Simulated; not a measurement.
The numbers below are computed, except where a source is named.
Q: Coherent X-ray form factor from a spherical all-electron density. Level of theory: scalar-relativistic Kohn-Sham, PBEsol, spin-polarised, spherical densities, point nucleus (a radial shooting solver on a logarithmic mesh with Libxc functionals).

| sin(theta)/lambda (1/angstrom) | f0 (electrons) |
|---|---|
| 0.05 | 106.535 |
| 0.1 | 102.731 |
| 0.15 | 97.763 |
| 0.2 | 92.528 |
| 0.25 | 87.437 |
| 0.3 | 82.615 |
| 0.4 | 73.853 |
| 0.5 | 66.281 |
| 0.6 | 59.853 |
| 0.8 | 49.868 |
| 1 | 42.676 |
| 1.25 | 36.150 |
| 1.5 | 31.156 |
| 2 | 23.315 |

The species is in the configuration that NIST lists as its ground one. Which atom or ion scatters so?

A: Neutral hassium, [Rn] 5f14 6d6 7s2. Extrapolating in s^2 from the first two rows gives f0(0) = 107.8, near the electron count 108; among species with that count, the fall with angle is slower the higher Z, and the table is that of Z = 108; from so few rows the species is fixed only to a neighbour or two.

Run time: the calculation behind this needed 0.55 s on one thread (processor not recorded).
